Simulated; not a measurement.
Species: H4BOF, charge 0, singlet. H4BOF (SMILES BF.O).
B3LYP-D3(BJ)/def2-TZVP minimum from the program:
```
B
F 1 1.3765
H 1 1.2005 2 115.49
H 1 1.2005 3 119.83 2 145.38
O 1 1.7794 3 99.51 4 106.81
H 5 0.9678 1 108.18 3 176.39
H 5 0.9678 6 106.88 1 116.28
```
Charge 0, spin multiplicity 1.

Total energies in hartree. UHF or UKS for unpaired electrons; spin-orbit terms are left out. Correlated methods leave the cores frozen. No relativity. For partners of very few electrons the exact lower level stands in for a higher one.

| species | HF/cc-pVTZ | CCSD(T)/cc-pVTZ | HF/cc-pVQZ | CCSD(T)/cc-pVQZ | CCSD(T)/cc-pVDZ | CCSDT(Q)/cc-pVDZ |
|---|---|---|---|---|---|---|
| 1: H4BOF (SMILES FB.O) | -201.43637 | -202.10459 | -201.45260 | -202.16946 | -201.88648 | -201.88805 |
| 2: B (doublet) | -24.53207 | -24.59810 | -24.53297 | -24.60084 | -24.58941 | -24.58977 |
| 3: H (doublet) | -0.49981 | -0.49981 | -0.49995 | -0.49995 | -0.49928 | -0.49928 |
| 4: F (doublet) | -99.40552 | -99.62036 | -99.41377 | -99.65026 | -99.52757 | -99.52776 |
| 5: O (triplet) | -74.81176 | -74.97396 | -74.81729 | -74.99357 | -74.90995 | -74.91013 |

**Question.** Work out the atomisation energy (electronic, to ground-state atoms) in kcal/mol: take Hartree-Fock from cc-pVQZ, extrapolate the CCSD(T) correlation energy as X^-3 (X = 3, 4), and add CCSDT(Q) - CCSD(T) in cc-pVDZ. 1 hartree = 627.51 kcal/mol.

**Answer.** 
Species 1: correlation (64·(-0.71686) - 27·(-0.66822))/37 = -0.75235; step -0.00157; E1 = -201.45260 + (-0.75235) + (-0.00157) = -202.20652
Species 2: correlation (64·(-0.06787) - 27·(-0.06603))/37 = -0.06921; step -0.00036; E2 = -24.53297 + (-0.06921) + (-0.00036) = -24.60254
Species 3: correlation (64·(0.00000) - 27·(0.00000))/37 = 0.00000; step +0.00000; E3 = -0.49995 + (0.00000) + (+0.00000) = -0.49995
Species 4: correlation (64·(-0.23649) - 27·(-0.21484))/37 = -0.25229; step -0.00019; E4 = -99.41377 + (-0.25229) + (-0.00019) = -99.66625
Species 5: correlation (64·(-0.17628) - 27·(-0.16220))/37 = -0.18655; step -0.00018; E5 = -74.81729 + (-0.18655) + (-0.00018) = -75.00402
-1·E1 +1·E2 +4·E3 +1·E4 +1·E5 = 0.93391 hartree = 586.0 kcal/mol.
